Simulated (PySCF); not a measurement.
Correlation energy of Rn⁷⁰⁺ (radon, charge +70)

[Ne] 3s2 3p4, high-spin 3P determinant. All numbers are calculated (PySCF 2.14, the non-relativistic Hamiltonian (point nucleus), in an uncontracted even-tempered set (16 s from 21 bohr⁻², ratio 2.5; 10 p from 28 bohr⁻², ratio 2.5; 4 d from 110 bohr⁻², ratio 2.7; 4 f from 170 bohr⁻², ratio 2.7)). Frozen: 1s2; 14 electrons correlated; the 17 highest virtual orbitals of each spin left out.

```csv
level,correlation energy (mhartree)
CCSD,-593.03
(T),-0.73
CCSD(T),-593.76
```

Diagnostics: T1 = 0.00038, D1 = 0.0019, largest double amplitude 0.017.

A non-relativistic calculation at this Z misses sizeable relativistic shifts. Spin-orbit coupling is strong in this species (close to jj coupling), so the high-spin LS determinant is a model state, not a physical level.

Cost of the coupled-cluster step: roughly 21 core-seconds, for 14 correlated electrons.

Iterations:

```
CC2 = 0
CCSD nocc = (np.int64(8), np.int64(6)), nmo = (76, 76)
frozen orbitals [[0, 77, 78, 79, 80, 81, 82, 83, 84, 85, 86, 87, 88, 89, 90, 91, 92, 93], [0, 77, 78, 79, 80, 81, 82, 83, 84, 85, 86, 87, 88, 89, 90, 91, 92, 93]]
max_cycle = 100
direct = 0
conv_tol = 1e-08
conv_tol_normt = 1e-06
diis_space = 8
diis_start_cycle = 0
Init t2, MP2 energy = -0.574698059270983
Init E_corr(UCCSD) = -0.574698059271207
cycle = 1  E_corr(UCCSD) = -0.589867747476762  dE = -0.0151696882  norm(t1,t2) = 0.00700661
cycle = 2  E_corr(UCCSD) = -0.592458459653121  dE = -0.00259071218  norm(t1,t2) = 0.00133981
cycle = 3  E_corr(UCCSD) = -0.593030975402907  dE = -0.00057251575  norm(t1,t2) = 0.000272703
cycle = 4  E_corr(UCCSD) = -0.593025313787477  dE = 5.66161543e-06  norm(t1,t2) = 8.88599e-06
cycle = 5  E_corr(UCCSD) = -0.593025408175983  dE = -9.43885061e-08  norm(t1,t2) = 4.92482e-07
cycle = 6  E_corr(UCCSD) = -0.593025410645769  dE = -2.46978582e-09  norm(t1,t2) = 1.78085e-08
UCCSD converged
E(UCCSD) = -15988.96806803229  E_corr = -0.593025410645769
UCCSD(T) correction = -0.000734573388017306
```

At this charge a non-relativistic calculation is a model, useful for the Z dependence of the correlation energy.

Spin-orbit coupling is strong in this species, so the high-spin LS determinant is a model state.
